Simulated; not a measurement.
Reactions of `B[CH2][Zn][CH3]`.

Computed with an electronic-structure code on PBE0-D4/def2-TZVP structures; ΔE is electronic, products minus reactants. CCSD(T)/CBS adds triple-zeta CCSD(T) − MP2 to the extrapolated MP2 energy (def2 sets, frozen cores). This one scheme is used for every species. DFT in def2-TZVPP. Scalar relativity is left out up to krypton. Each species was taken in one conformer, which may not be the lowest. Close contacts that the SMILES don't draw, and that count in the energies: O···B 1.68 Å in `BCO`.

| reaction | CCSD(T)/CBS(def2) (kcal/mol) |
| --- | --- |
| `B[CH2][Zn][CH3]` + `CC` → `C[CH2][Zn][CH3]` + `BC` | ? |
| `B[CH2][Zn][CH3]` + `F[Si](F)(F)S` → `[CH3][Zn][S][Si](F)(F)F` + `BC` | -22.4 |
| `B[CH2][Zn][CH3]` + HCl → `[CH3][Zn][CH2]Cl` + BH₃ | 31.4 |
| `B[CH2][Zn][CH3]` + H₂ → `[CH3][ZnH]` + `BC` | ? |
| `B[CH2][Zn][CH3]` + H₂O → `BCO` + `[CH3][ZnH]` | 34.7 |
| `B[CH2][Zn][CH3]` + `PS` → `[CH3][Zn][PH2]` + `BCS` | 10.6 |
| `B[CH2][Zn][CH3]` + `[SiH3]CS` → `BCSC[SiH3]` + `[CH3][ZnH]` | 20.6 |

(1) Fill in the missing values. (Estimate.)

Largest T1 diagnostic: 0.014, for `[CH3][Zn][PH2]`.

## Answers

(1) Computed: `B[CH2][Zn][CH3]` + `CC` → `C[CH2][Zn][CH3]` + `BC`: +16.4 kcal/mol; `B[CH2][Zn][CH3]` + H₂ → `[CH3][ZnH]` + `BC`: +5.0 kcal/mol.

Wall-clock times of runs on species here: PBE0-D4/def2-TZVP vibrational analysis (15 runs), 0.15 s to 2.2 min each. They ran on 2 to 4 threads of various AMD EPYC and Arm Neoverse processors (where recorded), plus one NVIDIA H100 GPU for 2 of the runs. Some shared hosts and GPUs; development build.
